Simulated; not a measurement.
An input meant for In(NHMe2)Me3 (C5H16InN) (charge 0, singlet).

```yaml
crystal:
  periodic: [false, false, false]
  atoms:
    - {symbol: In, position_ang: [-0.245268, 0.107829, -1.105620]}
    - {symbol: N, position_ang: [-0.083499, -0.074430, 1.227767]}
    - {symbol: C, position_ang: [0.316831, 1.156466, 1.809769]}
    - {symbol: C, position_ang: [0.605787, -1.357156, 1.887549]}
    - {symbol: H, position_ang: [-1.119008, -0.241928, 1.545790]}
    - {symbol: H, position_ang: [-0.413837, 2.099258, 1.357741]}
    - {symbol: H, position_ang: [1.310527, 1.247687, 1.495497]}
    - {symbol: H, position_ang: [0.571978, 1.284239, 3.016157]}
    - {symbol: H, position_ang: [0.737635, -1.220776, 3.139669]}
    - {symbol: H, position_ang: [0.042498, -2.209527, 1.493993]}
    - {symbol: H, position_ang: [1.615021, -1.387049, 1.608944]}
    - {symbol: C, position_ang: [2.061017, -0.028363, -1.539957]}
    - {symbol: H, position_ang: [2.296564, -0.061790, -2.565585]}
    - {symbol: H, position_ang: [2.555721, -1.023198, -1.078685]}
    - {symbol: H, position_ang: [2.304501, 0.743536, -0.899815]}
    - {symbol: C, position_ang: [-1.401244, 1.800924, -1.237537]}
    - {symbol: H, position_ang: [-2.415995, 2.034814, -0.670328]}
    - {symbol: H, position_ang: [-1.712463, 1.875825, -2.406390]}
    - {symbol: H, position_ang: [-0.699240, 2.607189, -1.257440]}
    - {symbol: C, position_ang: [-1.334236, -1.959659, -1.427715]}
    - {symbol: H, position_ang: [-2.156453, -1.937902, -0.574231]}
    - {symbol: H, position_ang: [-0.651305, -2.912240, -1.038432]}
    - {symbol: H, position_ang: [-1.698956, -2.212181, -2.388725]}
basis:
  gaussian: {orbitals: def2-SVPD, fitting: {mean_field: def2-universal-jkfit}}
magnetization: {spin_polarized: true, initial_magnetization: 0}
hamiltonian: {xc: {name: HF}}
scf: {omitted_lower_state_checks: [starts]}
relax: {f_tol: 0.001, max_steps: 1}
```

```sh
$ dft run in.yaml --threads 2 --pin off --events-out ev --progress --plain --max-ram 31744MiB --backend cuda --devices 0, --max-vram 18GiB
```

Predict how the program answers.

The SCF steps converged, but the relaxation ran out of steps. The relaxation is allowed too few steps for its threshold.
```
Functional definition: HF
958 factors; integrals over basis functions are off by at most 3.3e-1 eV
mean field evaluation 1: about -12020.9906 eV, gradient 3.0e1 eV
mean field evaluation 2: about -12025.5040 eV, gradient 1.2e1 eV
mean field evaluation 4: about -12026.3779 eV, gradient 5.8e-1 eV
mean field -12026.38099149 eV, -441.9613496633 hartree, gradient 2.0e-5 eV, S^2 0.000000; 0 other end points of the search recorded, 0 dependent functions left out
reference -12026.38099149 eV, -441.9613496633 hartree; 37, 37 occupied and 243, 243 virtual orbitals, 958 factors
relax step   1: F+E_penalty+E_count = -12026.38099149 eV  Δ(F+E_penalty+E_count) = +0.000e0 eV  max|allowed force component| = 4.799e0 eV/Å  Δτ_max = 0.0000 Å  (31 SCF iters, accepted)
Error: geometry relaxation did not converge after 1 steps: max|allowed force component| = 4.80e0 eV/Å (threshold 1.0e-3). Raise `relax.max_steps` over both its present limit and 1, loosen `relax.f_tol`, or start from a geometry closer to equilibrium. Where this run's directory can be resumed (`checkpoint.write`), a resume goes on for up to `relax.max_steps` more
```

Cost: the run behind this (23 atoms in its input) lasted 1.6 s of wall time on one NVIDIA H100 GPU, with 2 threads of AMD EPYC 7R13. The host and GPU were shared, and the program was a development build.
